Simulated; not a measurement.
C3H5AlO (`C[C]1=[C](O)[AlH]1`), 10 atoms. The species carries charge 0 and has multiplicity 1. All runs use 2 threads of an Arm Neoverse V1 on a shared host. Correlated methods freeze the cores.

**Question.** How many basis functions does each run have, and how long does it take? RKS PBE0-D4/def2-SVP energy; RKS B3LYP-D4/def2-TZVPP energy and forces; RKS PBE0-D4/def2-TZVP relaxation (25 steps); RHF-MP2/def2-QZVPP energy; direct RPA on PBE orbitals/def2-TZVPP energy; RHF-CCSD(T)/def2-TZVPP energy; RHF-CCSD(T)/def2-SVP energy; RKS PBE0-D4/def2-QZVPP energy; RKS ωB97M-V/def2-SVP energy; RKS HSE06 (plane-wave form)-D4/def2-TZVPP energy; RKS B97M-V/def2-TZVPP energy; RKS PBE-D4/def2-TZVPP energy and forces. (Best estimate.)

**Answer.** Computed: Other jobs shared the machine, so times are rough.

| level | job | functions | wall time | peak host memory (GiB) |
| --- | --- | --- | --- | --- |
| RKS PBE0-D4/def2-SVP | energy | 99 | 2.2 s | 0.2 |
| RKS PBE-D4/def2-TZVPP | energy and forces | 236 | 4.4 s | 0.27 |
| RKS HSE06 (plane-wave form)-D4/def2-TZVPP | energy | 236 | 5.5 s | 0.53 |
| RHF-CCSD(T)/def2-SVP | energy | 99 | 6.5 s | 0.4 |
| RKS ωB97M-V/def2-SVP | energy | 99 | 7 s | 0.28 |
| RKS B3LYP-D4/def2-TZVPP | energy and forces | 236 | 7.5 s | 0.6 |
| direct RPA on PBE orbitals/def2-TZVPP | energy | 236 | 11 s | 0.6 |
| RKS B97M-V/def2-TZVPP | energy | 236 | 16 s | 0.35 |
| RKS PBE0-D4/def2-QZVPP | energy | 448 | 16 s | 1.3 |
| RHF-MP2/def2-QZVPP | energy | 448 | 47 s | 2.6 |
| RKS PBE0-D4/def2-TZVP | relaxation (25 steps) | 191 | 2.2 min | 0.46 |
| RHF-CCSD(T)/def2-TZVPP | energy | 236 | 9.8 min | 1.9 |

B3LYP here is the variant with VWN-RPA as its local correlation; programs differ in this.
